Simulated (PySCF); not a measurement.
Species: C6H5N2O (doublet state).
Cartesian coordinates in Å at the GFN2-xTB level; atoms count from 1:
```xyz
14
C6H5N2O angstrom
N     -1.2030    2.2799   -2.0803
C     -1.0008    1.4060   -1.3520
C     -0.7588    0.3659   -0.4851
C     -1.7884   -0.6120   -0.0053
O     -1.0841   -1.4931    0.8621
C      0.1965   -1.1057    0.9035
C      0.4648   -0.0017    0.1238
C      1.7430    0.6774   -0.0583
N      2.8555    0.3916    0.4542
H     -2.2391   -1.1987   -0.8183
H     -2.6059   -0.1380    0.5561
H      0.8466   -1.6911    1.5272
H      1.7143    1.5367   -0.7230
H      2.8588   -0.4177    1.0734
```

The hyperfine couplings belong to this conformer and change with its torsions.

As a line formula: `N(/[H])=C/C1=COC[C]1C#N` [radical].

Computed with UKS B3LYP, pcH-1 on C H N O, non-relativistic, mean-field spin-orbit, GIAO in PySCF. Geometry: GFN2-xTB, one conformer, isolated molecule. The geometry wasn't refined by DFT: couplings that depend on bond lengths, twists or pyramidal angles can differ widely from those at the functional's own minimum. Stability of the SCF solution: not tested. ⟨S²⟩ is 0.774 where a pure state has 0.75.

The largest Mulliken spin populations are on C3 (+0.53), C6 (+0.38), N1 (+0.25) and C7 (-0.14). Three atoms exceed +0.15. The angles at C3 add up to 360.0°, so it is planar.

(1) Find Q in a(H) = Q·ρ(C) for the protons on the planar carbons that carry spin.

(2) List the C–H protons on four-coordinate carbons next to a three-coordinate spin centre, with their couplings and θ (C–H bond against the normal to the plane of the centre's neighbours, projected along the bond that joins the two).

## Answers

(1) 
```csv
H,C,ρ(C),a(H) (G),a/ρ (G)
H12,C6,+0.380,-10.53,-27.7
```

One proton gives one ratio, Q = -27.7 G, and no test of linearity.

(2) 
```
β H  on  centre  θ (°)  cos²θ   a (G)
H10  C4      C3     29   0.77  +38.43
H11  C4      C3     29   0.77  +38.37
```

Couplings in gauss use g_iso = 2.0033.

Time: 2.7 min wall (grids of density and orbitals included); peak memory 1.1 GiB. Hardware: one thread of an AMD EPYC, on a shared host.
